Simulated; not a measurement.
Ideal-gas functions of GeH₄NO (`[NH][GeH2][OH]`) radical at 298.15 K and 1 bar, from a frequency run at PBE0-D4/def2-TZVP.

Molar mass 106.65 g/mol, point group C1 (symmetry number 1), electronic degeneracy 2, moments of inertia 33.751, 74.105, 100.75 u Å². Harmonic wavenumbers (cm⁻¹, unscaled): 116, 220, 268, 459, 643, 655, 716, 759, 844, 886, 946, 2119, 2163, 3450, 3889.

Use S(trans) = R[1.5 ln M + 2.5 ln T − 1.1517]; rotational temperatures θ = 24.2544 K / I; S(rot) = R[ln(√π/σ · √(T³/θAθBθC)) + 1.5]; for each mode x = 1.438777 ν̃/T, S = R[x/(eˣ − 1) − ln(1 − e⁻ˣ)] and H = RT x/(eˣ − 1); 1 cm⁻¹ = 0.0119627 kJ/mol; R = 8.31446 J/(mol·K).

Question: By hand: the entropy, in J/(mol·K).

Answer: Translation 167.1. Rotation: θ = 0.7186, 0.3273, 0.2407 K, giving 100.2. Vibration, mode by mode: 13.25, 8.20, 6.73, 3.22, 1.60, 1.52, 1.20, 1.02, 0.73, 0.62, 0.49, 0.00, 0.00, 0.00, 0.00, in all 38.6. Electronic 5.8. Sum 311.7 J/(mol·K).

Question: By hand: H − E and G − E in kJ/mol, counted from the electronic energy.

Answer: Zero-point energy ½ × 18133 × 0.0119627 = 108.5; thermal vibration 6.8; translation, rotation and pV give 4 RT = 9.9. H − E = 125.2 kJ/mol, and G − E = 125.2 − 298.15 × 311.7/1000 = 32.3 kJ/mol.

Vibration gives 12 % of the entropy, 13.2 J/(mol·K) of it from the mode under 150 cm⁻¹: soft modes count most, and the harmonic formula is weakest for them. The sum counts one conformer and one mirror image; others add a mixing term.

Wall times of runs on this molecule (7 atoms): PBE0-D4/def2-TZVP relaxation, 17 s; PBE0-D4/def2-TZVP vibrational analysis, 53 s. They ran on 4 threads of Arm Neoverse V1. The hosts were shared with other jobs. The program was a development build.
